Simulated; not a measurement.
Reactions of C$_{3}$H$_{9}$NSi (`CC(C)[Si]N`).

Isolated molecules relaxed with PBE0-D4/def2-TZVP; ΔE leaves out vibrations. CBS: MP2 limit from def2 TZ/QZ plus the TZ coupled-cluster correction, frozen cores. This one scheme is used for every species, atoms too. DFT in def2-TZVPP. Open shells (•) are unrestricted, without spin–orbit coupling. Spin–orbit coupling would lower the free atoms: a little for C, Si. Elements past krypton have def2 core potentials. Bonds to Se, Sn are less sure, by a few kJ/mol each and by 10 to 20 or more in all where they break to atoms, as the def2 sets lack core-valence functions. Scalar relativity is left out up to krypton. One conformer a species, not always the lowest.

```
                                                reaction  ωB97X-V (kJ/mol)  r2SCAN-D4 (kJ/mol)  ωB97M-V (kJ/mol)  CCSD/CBS(def2) (kJ/mol)  CCSD(T)/CBS(def2) (kJ/mol)
                 `CC(C)[Si]N` + CH₄ → `C[Si]N` + propane                -9                  -7                -8                      -10                          -7
                 `CC(C)[Si]N` + H–F → `CC(C)[Si]F` + NH₃               -57                 -52               -57                      -53                         -50
`CC(C)[Si]N` + `[NH2][SnH3]` → `C[NH][SnH3]` + `CC[Si]N`                36                  37                38                       37                          38
         `CC(C)[Si]N` + propane → `CC(C)[Si]C(C)C` + NH₃               139                 142               138                      137                         134
                  `CC(C)[Si]N` + H₂ → `CC(C)[SiH]` + NH₃               100                 101               100                      102                         104
   `CC(C)[Si]N` + `O=C[SeH]` → `CC(=O)[SeH]` + `CC[Si]N`               -39                 -41               -39                      -39                         -38
                 `CC(C)[Si]N` + H–F → `N[Si]F` + propane              -199                -197              -199                     -194                        -188
                   `CC(C)[Si]N` → 3 C• + 9 H• + N• + Si•              5273                5253              5286                     5191                        5261
            `CC(C)[Si]N` → `[CH2]` (triplet) + `CC[Si]N`               439                 406               432                      418                         431
                `CC(C)[Si]N` + HCl → `N[Si]Cl` + propane              -159                -162              -161                     -158                        -155
```

Largest T1 diagnostic: 0.015, for `O=C[SeH]`.

Wall-clock times of runs on species here (2 to 21 atoms): PBE0-D4/def2-TZVPP single point (19 runs), 0.05 to 4.6 s each on 2 to 4 threads, plus one NVIDIA H100 GPU for one of the runs; wB97X-V/def2-TZVPP single point (19 runs), 0.15 to 13 s each on 2 to 4 threads, plus one NVIDIA H100 GPU for one of the runs; PBE0-D4/def2-TZVP relaxation (19 runs), 0.15 to 94 s each on 2 to 4 threads, plus one NVIDIA H100 GPU for one of the runs; PBE0-D4/def2-TZVP vibrational analysis (18 runs), 0.15 s to 4.2 min each on 2 to 4 threads. They ran on various AMD EPYC and Arm Neoverse processors (where recorded). Some hosts and some GPUs were shared with other jobs. The program was a development build.
